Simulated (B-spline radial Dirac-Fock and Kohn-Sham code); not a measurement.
Calculated with a B-spline atomic structure program, using configuration-average Dirac-Fock orbitals.

Q: This computed X-ray form factor belongs to an atom or ion in its tabulated ground configuration. Which?

```
sin θ/λ (Å⁻¹)      f₀
         0.13  80.780
         0.39  62.095
         0.48  56.605
         0.59  50.853
         0.73  44.646
         0.91  38.147
         1.13  31.993
         2.15  16.453
         6.29   4.907
```

A: U⁷⁺, with 85 electrons in [Xe] 4f14 5d10 6s2 6p5. f₀ tends to the number of electrons as s goes to zero, which the first rows give only roughly, and the rate of fall reflects the nuclear charge, 92.

Q: This computed X-ray form factor belongs to an atom or ion in its tabulated ground configuration. Which?

| sin θ/λ (Å⁻¹) | f₀ |
| --- | --- |
| 0.08 | 10.593 |
| 0.23 | 8.780 |
| 0.42 | 6.555 |
| 0.98 | 2.394 |
| 1.21 | 1.823 |
| 1.49 | 1.490 |
| 3.44 | 0.633 |
| 4.25 | 0.421 |
| 6.46 | 0.145 |

A: Al²⁺, with 11 electrons in [Ne] 3s1. f₀ tends to the number of electrons as s goes to zero, which the first rows give only roughly, and the rate of fall reflects the nuclear charge, 13.

Q: This computed X-ray form factor belongs to an atom or ion in its tabulated ground configuration. Which?

```
sin θ/λ (Å⁻¹)      f₀
         0.45  26.194
          0.7  25.105
          0.9  23.966
          1.1  22.640
          1.2  21.925
            2  15.804
            3   9.778
            5   5.301
            6   4.492
```

A: Pb⁵⁵⁺, with 27 electrons in [Ar] 3d9. f₀ tends to the number of electrons as s goes to zero, which the first rows give only roughly, and the rate of fall reflects the nuclear charge, 82.

Q: This computed X-ray form factor belongs to an atom or ion in its tabulated ground configuration. Which?

```tsv
sin θ/λ (Å⁻¹)	f₀
0.45	30.210
0.5	30.030
0.6	29.621
0.8	28.627
1.8	21.782
3	14.263
3.5	11.942
4	10.063
6	5.974
```

A: No⁷¹⁺, with 31 electrons in [Ar] 3d10 4s2 4p1. f₀ tends to the number of electrons as s goes to zero, which the first rows give only roughly, and the rate of fall reflects the nuclear charge, 102.
